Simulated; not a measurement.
Reaction (formal exchange of groups at the Se–Al bond): `C[Se][Al]([Cl])[Cl]` + `FBF` → `C[Se]B(F)F` + `[Cl][AlH][Cl]`

Program: an electronic-structure code. Geometries: PBE0-D4/def2-TZVP. ΔE: electronic, gas phase. CCSD(T)/CBS adds triple-zeta CCSD(T) − MP2 to the extrapolated MP2 energy (def2 sets, frozen cores). This one scheme is used for every species. DFT in def2-TZVPP. For Se outer-core shells are correlated without core-valence functions, which leaves a few kJ/mol of doubt a bond. Scalar relativity is left out up to krypton. One conformer a species, not always the lowest.

CCSD(T)/CBS gives +15.3 kcal/mol.

Another level gave +14.7 kcal/mol. Which?
A. RPA@PBE/def2-TZVPP
B. PBE-QIDH/def2-TZVPP
C. LDA (SPW92)/def2-TZVPP
D. B97M-V/def2-TZVPP

B. PBE-QIDH 14.7, RPA@PBE/def2-TZVPP 13.4, LDA (SPW92) 11.6, B97M-V 10.5 kcal/mol.

Largest T1 diagnostic among the species: 0.013.

At CCSD(T), def2-SVP lies −1.9 kcal/mol from the extrapolated value and def2-TZVPP −0.9 kcal/mol. Leaving LDA and LC-ωPBE aside and taking each functional with its dispersion term where it has one, the values, not all of them listed here, spread over 5.3 kcal/mol, from B97M-V to BHLYP-D4. LDA lies −1.0 kcal/mol from PBE without D4. The D4 term adds +1.2 kcal/mol with B3LYP and +0.7 kcal/mol with PBE0; it sums over pairs of atoms, weighted by their polarisabilities, and B3LYP, whose exchange is more repulsive, gets the larger term.

B3LYP here is the variant with VWN-RPA as its local correlation; programs differ in this.

CCSD(T)/CBS has its own doubt, a few kJ/mol and more with outer-core shells, so smaller differences from it don't rank the levels.

Wall-clock times of runs on species here (4 to 8 atoms): PBE0-D4/def2-TZVPP single point (4 runs), 0.6 to 4.6 s each on 2 to 4 threads; LC-wPBE/def2-TZVPP single point (3 runs), 0.9 to 3.1 s each on 4 threads; PBE0-D4/def2-TZVP relaxation (4 runs), 3.3 to 34 s each on 2 to 4 threads; CCSD(T)/def2-TZVPP single point (4 runs), 2.4 s to 3.2 min each on 2 to 4 threads. They ran on Arm Neoverse V1 or Arm Neoverse V2 (where recorded). Some hosts were shared with other jobs. The program was a development build.
